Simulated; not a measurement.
Consider the ligand exchange at a B–N bond: `BN(B)CC=C` + `B[SiH2]O` → `BO[SiH2]B` + `BNCC=C`.

Isolated molecules relaxed with PBE0-D4/def2-TZVP; ΔE leaves out vibrations. CCSD(T)/CBS is the MP2 limit (def2-TZVPP, def2-QZVPP) plus CCSD(T) − MP2 in def2-TZVPP, frozen cores. DFT in def2-TZVPP. B3LYP here is the variant with VWN-RPA as its local correlation; programs differ in this. HSE06 is defined as in plane-wave codes. Each species was taken in one conformer, which may not be the lowest.

```csv
level,ΔE (kcal/mol),difference from CCSD(T)/CBS
LDA (SPW92),-10.3,-0.3
PBE-D4,-10.7,-0.7
revPBE-D4,-9.6,0.4
BLYP-D4,-11.5,-1.5
r2SCAN-D4,-10.6,-0.6
B97M-V,-11.2,-1.2
PBE0-D4,-10.2,-0.2
B3LYP-D4,-11.3,-1.3
r2SCANh-D4,-10.5,-0.5
r2SCAN0-D4,-10.3,-0.3
HSE06-D4,-10.3,-0.3
BHLYP-D4,-11.2,-1.2
CAM-B3LYP-D4,-11.7,-1.7
ωB97X-V,-10.6,-0.6
B2PLYP,-11.8,-1.8
PBE-QIDH,-10.1,-0.1
revPBE,-12.6,-2.6
BLYP,-13.8,-3.8
r2SCAN,-10.9,-0.9
PBE0,-11.2,-1.2
B3LYP,-13.0,-3.0
r2SCANh,-10.8,-0.8
r2SCAN0,-10.7,-0.7
HSE06,-11.2,-1.2
CAM-B3LYP,-12.7,-2.7
LC-ωPBE,-11.4,-1.4
RPA@PBE/def2-TZVPP,-10.3,-0.3
HF/def2-SVP,-14.7,-4.7
MP2/def2-SVP,-13.4,-3.4
CCSD/def2-SVP,-14.4,-4.4
CCSD(T)/def2-SVP,-14.3,-4.3
HF/def2-TZVPP,-13.1,-3.1
MP2/def2-TZVPP,-9.2,0.8
SCS-MP2/def2-TZVPP,-10.2,-0.2
CCSD/def2-TZVPP,-10.5,-0.5
HF/def2-QZVPP,-13.2,-3.2
MP2/def2-QZVPP,-9.1,0.9
HF/CBS(def2),-13.2,-3.2
MP2/CBS(def2),-9.0,1.0
CCSD/CBS(def2),-10.4,-0.4
CCSD(T)/CBS,-10.0,0
```

Largest T1 diagnostic among the species: 0.013.

In def2-TZVPP, CCSD(T) changes the Hartree–Fock value by +2.9 kcal/mol (the triples alone add +0.4 kcal/mol) and MP2 changes it by +3.9 kcal/mol. The D4 term adds +1.7 kcal/mol with B3LYP and +0.9 kcal/mol with PBE0; it sums over pairs of atoms, weighted by their polarisabilities, and B3LYP, whose exchange is more repulsive, gets the larger term.

CCSD(T)/CBS has its own doubt, a few kJ/mol and more with outer-core shells, so smaller differences from it don't rank the levels.

Wall-clock times of runs on species here (8 to 15 atoms): revPBE-D4/def2-TZVPP single point (4 runs), 1.5 to 2.4 s each; CAM-B3LYP-D4/def2-TZVPP single point (4 runs), 2.1 to 3.8 s each; r2SCANh-D4/def2-TZVPP single point (4 runs), 3.2 to 5.5 s each; PBE0-D4/def2-TZVP vibrational analysis (4 runs), 49 s to 3.9 min each. They ran on 2 to 4 threads of Arm Neoverse V1 or Arm Neoverse V2 (where recorded). Some hosts were shared, so the times are rough. The program was a development build.
